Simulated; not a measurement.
Values are calculated unless marked as measured or tabulated.
How relativity changes the ionisation of neutral americium ([Rn] 5f7 7s2) to Am+ ([Rn] 5f7 7s1). Spin-unpolarised spherical Kohn-Sham, PBE, point nucleus unless stated (finite: rms radius 5.9048 fm), a radial shooting solver on a logarithmic mesh with Libxc functionals. A level marked "c x" has the speed of light scaled by that factor and shares open shells by 2j + 1; other Dirac levels either fill j = l - 1/2 first or share by 2j + 1.

level                               E(Am) (hartree)  E(Am+) (hartree)  IE (eV)   HOMO  <r> HOMO (bohr)
non-rel.                                -27700.0638       -27699.8663    5.374     7s            4.793
scalar-rel.                             -30390.4240       -30390.1891    6.392     5f            1.366
scalar-rel., finite nucleus             -30366.0902       -30365.8557    6.381     5f            1.365
Dirac, 2j+1 shares                      -30520.9178       -30520.6822    6.413  5f7/2            1.407
Dirac, low j first                      -30521.0439       -30520.8092    6.386  5f7/2            1.426
Dirac, 2j+1 shares, finite nucleus      -30496.0426       -30495.8073    6.403  5f7/2            1.406
Dirac, c x 1.25                         -29308.0692       -29307.8530    5.883  7s1/2            4.390
Dirac, c x 1.5                          -28758.0069       -28757.7978    5.689  7s1/2            4.531

NIST Atomic Spectra Database: 5.974 eV (measured). The relativistic part of the total energy of Am is -2796 hartree (Dirac, 2j+1 shares, finite nucleus), 10 % of the non-relativistic value. Spin polarisation and multiplet splitting of open shells are left out at every level.

Beside tabulated values, note that relativity, absent from the non-relativistic runs, is large for the heavy elements, and spin-unpolarised runs miss the spin-polarisation part of the exchange energy of open shells, and scalar-relativistic runs lack spin-orbit coupling.

Run times: 16 timed runs behind this took 0.16 to 0.28 s of wall time each (median 0.24 s), on one thread (processor not recorded).
